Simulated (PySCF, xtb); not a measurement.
Al2(mu-Me)2(F)4 (C2H6Al2F4), SMILES [F][Al]([CH3])[F].[CH3][Al]([F])[F] (of the two monomers; the molecule is their bridged dimer), neutral, multiplicity 1.

Harmonic wavenumbers (cm⁻¹) from xtb 6.7.1 with GFN2-xTB at its own minimum, in rising order: 42, 72, 109, 113, 128, 129, 143, 146, 165, 183, 186, 261, 271, 294, 441, 473, 477, 511, 524, 568, 711, 757, 847, 869, 1281, 1281, 1365, 1370, 1395, 1396, 2753, 2755, 2873, 2874, 2917, 2917.

### Question
What does r2SCAN-D4/def2-SVP run with PySCF give at its own minimum? (The exact figures need the calculation; the answer reports its results.)

### Answer
50, 108, 150, 170, 170, 173, 184, 198, 211, 232, 232, 372, 377, 392, 513, 593, 597, 658, 665, 724, 765, 808, 931, 955, 1270, 1271, 1406, 1412, 1419, 1426, 3004, 3005, 3069, 3070, 3148, 3148. Paired by order, the mean absolute difference is 92 cm⁻¹ and the zero-point energies are 48.0 and 52.7 kcal/mol.
